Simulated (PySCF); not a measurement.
**Mayer bond orders and bond lengths**

Compound: C7H15B.
Numbering: `[BH2:1][CH2:2]/[C:3]([CH3:4])=[C:5](\[CH3:6])[CH2:7][CH3:8]` (hydrogens: H9, H10 on B1; H11, H12 on C2; H13, H14, H15 on C4; H16, H17, H18 on C6; H19, H20 on C7; H21, H22, H23 on C8)

Geometry (PBE0-D3(BJ)/def2-SVP, Å), atoms numbered from 1 in this order:
```
atom  x, y, z in Å
B1     1.2942    0.7305    0.9712
C2     2.2070    0.3689   -0.2969
C3     0.7889    0.3243   -0.7237
C4     0.2693    1.4946   -1.5184
C5    -0.0564   -0.6218   -0.1756
C6     0.4049   -1.9465    0.3640
C7    -1.5579   -0.4985   -0.2749
C8    -2.1841    0.0648    0.9993
H9     0.8905    1.8577    1.1501
H10    1.2564   -0.0543    1.8862
H11    2.7475   -0.5798   -0.2358
H12    2.7854    1.1580   -0.7840
H13    0.9904    2.3217   -1.4958
H14    0.1368    1.1952   -2.5713
H15   -0.6899    1.8795   -1.1486
H16    1.4800   -1.9922    0.5673
H17    0.1604   -2.7264   -0.3787
H18   -0.1303   -2.2052    1.2899
H19   -1.9715   -1.5023   -0.4694
H20   -1.8484    0.1209   -1.1352
H21   -3.2823    0.0758    0.9288
H22   -1.9068   -0.5352    1.8793
H23   -1.8379    1.0922    1.1851
```

Bond orders from the PBE0/pcSseg-1 density (PySCF). One conformer (not necessarily the lowest) at the PBE0-D3(BJ)/def2-SVP geometry, without solvent, vibrations or thermal averaging.

Question: Where do the orders between heavy atoms depart from those drawn in the SMILES?

Answer: The largest departure is 0.574, at C3–C5 (drawn double, 1.426). Drawn single, order below 0.88: B1–C2 (0.872). Drawn double or triple, more than 0.30 short of the drawn order: C3–C5 (1.426).

Question: Give the Mayer order of every bond between heavy atoms, beside its length.

Answer: 
| bond | drawn as | length (Å) | Mayer order |
| --- | --- | --- | --- |
| B1–C2 | single | 1.604 | 0.872 |
| C2–C3 | single | 1.482 | 1.063 |
| C3–C4 | single | 1.507 | 1.087 |
| C3–C5 | double | 1.382 | 1.426 |
| C5–C6 | single | 1.503 | 1.095 |
| C5–C7 | single | 1.510 | 1.040 |
| C7–C8 | single | 1.527 | 1.040 |

By pair of heavy elements: C–C: lowest C5–C7 and C7–C8 (1.040, 1.510 Å), highest C3–C5 (1.426, 1.382 Å); in 2 of the 15 pairs the longer bond (by over 0.003 Å) has the higher order (by 0.02 or more). Bonds named together lie within 0.004.

Question: And the bonds to hydrogen?

Answer: B–H: 0.96 to 0.98 (2 bonds); C–H: 0.92 to 0.96 (13 bonds).

Question: Sum the orders of all bonds at each heavy atom with more than one neighbour and set the sums beside the valence in the SMILES.

Answer: B1 2.809 (drawn 3), C2 3.794 (drawn 4), C3 3.576 (drawn 4), C4 3.919 (drawn 4), C5 3.561 (drawn 4), C6 3.920 (drawn 4), C7 3.965 (drawn 4), C8 3.924 (drawn 4). Orders between atoms that aren't bonded are not in these sums.

The Mayer order sums products of elements of PS (density times overlap matrix) between the two atoms' basis functions, so it depends on the basis set.

Cost: the PBE0/pcSseg-1 NMR shielding run behind this (23 atoms in its input) took 90 s on one thread of Intel Xeon at 2.7 GHz, with a peak memory of 0.89 GiB. The host was shared, so the time is rough.
